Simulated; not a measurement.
Cf72+, configuration [Ar] 3d8 (the NIST ground configuration). All-electron calculation, non-relativistic Kohn-Sham, LB94 model potential, spin-polarised, spherical densities, point nucleus; open shells are filled with parallel spins first (spin-orbit coupling, left out, can overturn this in heavy ions); relativity is left out, which matters for an element this heavy. Program: a radial shooting solver on a logarithmic mesh with Libxc functionals.

Radial electron density D(r) = 4 pi r^2 rho(r):

```
   r/bohr * D(r) (the largest magnitude, 173, reaches the edge; | marks zero)
 0.001319 |   *
 0.001676 |    *
 0.002131 |       *
 0.002688 |           *
 0.003417 |               *
 0.004343 |                     *
 0.005477 |                           *
 0.006963 |                                 *
 0.008781 |                                     *
  0.01116 |                                       *
  0.01419 |                                      *
   0.0179 |                                    *
  0.02275 |                                     *
  0.02892 |                                          *
  0.03648 |                                                  *
  0.04637 |                                                      *
  0.05848 |                                                 *
  0.07434 |                                         *
   0.0945 |                                        *
   0.1192 |                                          *
   0.1515 |                                   *
   0.1911 |                  *
   0.2429 |    *
   0.3088 |*
   0.3894 *
    0.495 *
```

D(r) has 3 maxima, at r = 0.0115, 0.0460, 0.119 bohr, and minima at 0.0200, 0.0865 bohr, inside which lie 1.94, 11.72 electrons.

The calculation behind this took 0.15 s (wall time) on one thread (processor not recorded).
